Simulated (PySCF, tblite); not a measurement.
Isomers of C5H9ClOSi2. Computed values, GFN2-xTB/tblite, gas phase, harmonic and unscaled. This tight-binding method is rough: wavenumbers can miss measured ones by several per cent, in bad cases by 10 to 20. Modes of hydrogen on silicon can be 10 to 20 % off. One conformer each.

Electronic energies: PBE0/pcSseg-1 single points on the GFN2-xTB geometries (PySCF, gas phase).

| SMILES | electronic energy, lowest = 0 (kcal/mol) |
| --- | --- |
| [SiH3]C1=CC=CO[Si@@H]1CCl | 15.2 |
| ClCC#C[C@@H]1C[SiH2]O[SiH2]1 | 16.4 |
| O=C([SiH2]Cl)[SiH]1CC=CC1 | 12.8 |
| C=CC[Si@@H]1C(=O)[SiH2][C@@H]1Cl | 58.6 |
| C#C/C(=C/[SiH2]OC)[SiH2]Cl | 36.4 |
| [SiH3]CO[Si]1(Cl)C=CC=C1 | 0.0 |

**Question.** How do GFN2-xTB zero-point energies change the relative energies?

**Answer.** 
```json
{"SMILES": "[SiH3]CO[Si]1(Cl)C=CC=C1", "ZPE (kcal/mol)": "76.0", "of it from modes above 1550 cm⁻¹": "40.4", "electronic (kcal/mol)": "0.0", "with ZPE, lowest = 0 (kcal/mol)": "0.0", "lowest mode (cm⁻¹)": "13", "rings": "1"}
{"SMILES": "O=C([SiH2]Cl)[SiH]1CC=CC1", "ZPE (kcal/mol)": "75.9", "of it from modes above 1550 cm⁻¹": "40.4", "electronic (kcal/mol)": "12.8", "with ZPE, lowest = 0 (kcal/mol)": "12.8", "lowest mode (cm⁻¹)": "13", "rings": "1"}
{"SMILES": "[SiH3]C1=CC=CO[Si@@H]1CCl", "ZPE (kcal/mol)": "74.7", "of it from modes above 1550 cm⁻¹": "36.9", "electronic (kcal/mol)": "15.2", "with ZPE, lowest = 0 (kcal/mol)": "13.9", "lowest mode (cm⁻¹)": "40", "rings": "1"}
{"SMILES": "ClCC#C[C@@H]1C[SiH2]O[SiH2]1", "ZPE (kcal/mol)": "75.1", "of it from modes above 1550 cm⁻¹": "37.7", "electronic (kcal/mol)": "16.4", "with ZPE, lowest = 0 (kcal/mol)": "15.4", "lowest mode (cm⁻¹)": "14", "rings": "1"}
{"SMILES": "C#C/C(=C/[SiH2]OC)[SiH2]Cl", "ZPE (kcal/mol)": "73.0", "of it from modes above 1550 cm⁻¹": "40.2", "electronic (kcal/mol)": "36.4", "with ZPE, lowest = 0 (kcal/mol)": "33.3", "lowest mode (cm⁻¹)": "25", "rings": "0"}
{"SMILES": "C=CC[Si@@H]1C(=O)[SiH2][C@@H]1Cl", "ZPE (kcal/mol)": "74.8", "of it from modes above 1550 cm⁻¹": "40.8", "electronic (kcal/mol)": "58.6", "with ZPE, lowest = 0 (kcal/mol)": "57.4", "lowest mode (cm⁻¹)": "20", "rings": "1"}
```

The zero-point energies span 3.0 kcal/mol, from `C#C/C(=C/[SiH2]OC)[SiH2]Cl` to `[SiH3]CO[Si]1(Cl)C=CC=C1`. The order is unchanged.

**Question.** And how do the electronic energies of GFN2-xTB itself compare?

**Answer.** `[SiH3]CO[Si]1(Cl)C=CC=C1` 16.8; `O=C([SiH2]Cl)[SiH]1CC=CC1` 43.5; `[SiH3]C1=CC=CO[Si@@H]1CCl` 24.4; `ClCC#C[C@@H]1C[SiH2]O[SiH2]1` 0.0; `C#C/C(=C/[SiH2]OC)[SiH2]Cl` 29.1; `C=CC[Si@@H]1C(=O)[SiH2][C@@H]1Cl` 94.8 kcal/mol, lowest = 0. Against the energies above, taken from the same isomer `[SiH3]CO[Si]1(Cl)C=CC=C1`, the largest difference is 33.2 kcal/mol.

Wall-clock times with 18 atoms in the input: PBE0/pcSseg-1 NMR shielding in PySCF (6 runs), 76 s to 2.2 min each. They ran on one thread of various Arm Neoverse and Intel Xeon processors. The hosts were shared with other jobs.
